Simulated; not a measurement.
The numbers below are computed, except where a source is named.
The technetium ion Tc4+, 39 electrons, occupied as [Kr] 4d2 4f1 (not the ground configuration).

Level of theory: scalar-relativistic Kohn-Sham, PBE, spin-polarised, spherical densities, point nucleus; open shells are filled with parallel spins first (spin-orbit coupling, left out, can overturn this in heavy ions) (a radial shooting solver on a logarithmic mesh with Libxc functionals).

Energy parts (eV):
part                       energy
total                 -116492.992
kinetic                120296.876
electron-nucleus      -278691.785
Hartree                 45345.041
exchange-correlation    -3443.123

Orbitals (lengths in bohr, moments of r in powers of bohr):
orbital  occ.  eigenvalue (eV)   <1/r>
1s up       1        -20923.56   44.71
1s down     1        -20923.57   44.71
2s up       1        -3032.765   10.09
2s down     1        -3032.421   10.09
2p up       3        -2720.007   9.793
2p down     3        -2719.752   9.794
3s up       1        -572.9228   3.482
3s down     1        -572.7358   3.482
3p up       3        -470.2766   3.315
3p down     3        -470.0639   3.314
3d up       5        -304.3471   3.086
3d down     5        -304.0173   3.086
4s up       1        -125.4999   1.315
4s down     1        -123.4785   1.323
4p up       3         -96.6531   1.188
4p down     3         -94.4435   1.195
4d up       2         -54.5216  0.9357
4d down     0         -52.0781  0.9401
4f up       1         -21.2762  0.4643
5s up       0         -41.0866  0.5553
5s down     0         -38.9157  0.5548
5p up       0         -33.3280  0.4891
5d up       0         -22.5001  0.3820
5f up       0         -12.6236  0.2686

The highest occupied level is 4f up at -21.276 eV. The configuration is held as typed, so some empty levels lie below it. Summed over all electrons, <r^2> = 27.51 bohr^2, which gives a Langevin (diamagnetic) susceptibility term of -21.8 x 10^-6 cm^3/mol.

Timing: the run behind this needed 0.24 s (wall time) on one thread (processor not recorded).
